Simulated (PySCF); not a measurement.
## SMILES C#CC#C[SiH3], C$_{4}$H$_{4}$Si

Geometry:
| atom | x (Å) | y (Å) | z (Å) |
| --- | --- | --- | --- |
| C1 | 3.263 | 0.903 | -0.512 |
| C2 | 2.119 | 0.564 | -0.337 |
| C3 | 0.828 | 0.181 | -0.138 |
| C4 | -0.324 | -0.161 | 0.038 |
| Si5 | -2.048 | -0.677 | 0.308 |
| H6 | 4.272 | 1.202 | -0.667 |
| H7 | -2.638 | 0.143 | 1.394 |
| H8 | -2.818 | -0.480 | -0.944 |
| H9 | -2.073 | -2.110 | 0.693 |

Level of theory: quadratic response CAM-B3LYP/aug-cc-pVTZ first hyperpolarisability, Taylor convention, gas phase in PySCF 2.14.0. Geometry: PBE0-D3(BJ)/def2-TZVP.

Problem. Give the tensor of the second harmonic β(−2ω;ω,ω) at 1064 nm in the axes of these coordinates.

Solution. In au, Taylor convention; rows are the first index (the induced dipole):
```csv
,xx,yy,zz,xy,xz,yz
x,-18.3,-6.9,-1.1,-2.5,+2.0,+1.1
y,-2.6,+2.2,-7.5,-6.5,+1.1,-5.1
z,+2.1,-5.0,+7.1,+1.1,-0.8,-7.4
```
Norm of βᵢ = ⅓ Σⱼ (βᵢⱼⱼ + βⱼᵢⱼ + βⱼⱼᵢ): 27.3 au, hyper-Rayleigh value 11.6 au.

Cost: the PySCF run behind this (9 atoms in its input) took 51 s of wall time on one thread of Intel Xeon Platinum 8488C, with a peak memory of 1.1 GiB. The host was shared, so the time is rough.
